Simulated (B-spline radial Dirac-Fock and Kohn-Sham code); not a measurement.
## Ionisation energies of einsteinium ions, computed and tabulated

Model: multi-electron Dirac-Fock with separately optimised hole states, Breit and Lamb-shift corrections added in first order. Program: a radial atomic solver. Each value is the difference of the configuration-average energies of two neighbouring ions in their tabulated ground configurations. Correlation energy is missing from these numbers. NIST's values refer to the lowest levels; many for high charge states are themselves semi-empirical or theoretical. Where a p, d or f shell is open in either ion the computed value averages over both j values and all terms, while the table refers to the lowest levels; that difference holds spin-orbit splitting (largest in heavy or highly charged ions), term energies where several electrons share open shells, and correlation, and it can reach 10 % or more.

```csv
ion,configuration,computed (eV),NIST (eV),kind,NIST − computed (eV)
Es⁸²⁺,[Ne] 3s2 3p5,12252.7,11740 ± 170,theoretical,-512.69
Es⁸³⁺,[Ne] 3s2 3p4,12437.5,11930 ± 190,theoretical,-507.49
Es⁸⁴⁺,[Ne] 3s2 3p3,12623.3,12110 ± 200,theoretical,-513.35
Es⁸⁵⁺,[Ne] 3s2 3p2,12810.3,13810 ± 220,theoretical,+999.74
Es⁸⁶⁺,[Ne] 3s2 3p1,12998.2,14030 ± 240,theoretical,+1031.77
Es⁸⁷⁺,[Ne] 3s2,14457.3,14460 ± 250,theoretical,+2.69
Es⁸⁸⁺,[Ne] 3s1,14657.3,14700 ± 300,theoretical,+42.71
Es⁸⁹⁺,[He] 2s2 2p6,31567.6,29700 ± 300,theoretical,-1867.56
Es⁹⁰⁺,[He] 2s2 2p5,32078.4,30100 ± 300,theoretical,-1978.38
Es⁹¹⁺,[He] 2s2 2p4,32593.2,30700 ± 300,theoretical,-1893.20
Es⁹²⁺,[He] 2s2 2p3,33112.0,31100 ± 400,theoretical,-2012.02
Es⁹³⁺,[He] 2s2 2p2,33634.9,37400 ± 400,theoretical,+3765.13
Es⁹⁴⁺,[He] 2s2 2p1,34161.7,38100 ± 400,theoretical,+3938.25
Es⁹⁵⁺,[He] 2s2,38929.2,38900 ± 400,theoretical,-29.23
Es⁹⁶⁺,[He] 2s1,39450.6,39451.4 ± 1,theoretical,+0.80
Es⁹⁷⁺,1s2,154334.1,154344 ± 6,theoretical,+9.91
Es⁹⁸⁺,1s1,156925.4,156927 ± 6,theoretical,+1.61
```

Question: Where in this range is the largest relative jump, and why?

Answer: From Es⁹⁶⁺ (39450.6 eV) to Es⁹⁷⁺ (154334.1 eV), a factor of 3.91. The configuration goes from [He] 2s1 to 1s2, so the next electron comes out of a deeper subshell.
